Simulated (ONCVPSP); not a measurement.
**Pseudopotential generation for radon (Rn): ONCV, PBE, scalar-relativistic.**

- Element: radon
- Generator: ONCVPSP 4.0.1
- Type: optimised norm-conserving Vanderbilt (ONCV)
- Functional: PBE
- Relativity: scalar-relativistic
- Frozen core: [Kr] 4d10 4f14
- Valence charge: 26
- Reference configuration: 5s2 5p6 5d10 6s2 6p5.5 (charge +0.5)
- Partial waves: 5s+6s: rc 1.25 bohr, ncon 4, nbas 8, qcut 12.5 1/bohr, 2 projectors; 5p+6p: rc 1.40 bohr, ncon 3, nbas 6, qcut 11 1/bohr, 2 projectors; 5d: rc 1.60 bohr, ncon 3, nbas 7, qcut 10.5 1/bohr, 2 projectors, debl 2.9 Ha
- Local potential: polynomial inside 0.85 bohr (lpopt 5, dvloc0 0 Ha)
- Core correction: Teter function, parameters optimised by the program

All-electron outer shells of the reference configuration (PBE, scalar-relativistic, ld1.x):

```csv
shell,level (eV),outermost node (bohr),outermost maximum (bohr)
4d,-523.89,0.18,0.36
4f,-221.23,–,0.32
5s,-206.20,0.42,0.72
5p,-132.33,0.45,0.81
5d,-50.80,0.48,0.94
6s,-26.21,0.90,1.64
6p,-11.72,1.04,2.06
```

(1) Does the generator finish with these settings?

Results:

(1) No. ONCVPSP 4.0.1 stopped with "oncvpsp: lschvkbb ERROR 2 0 100": the bound-state solver with the separable projectors failed.

Run time: the ONCVPSP run behind this lasted 1.5 s of wall time on one thread (processor not recorded).
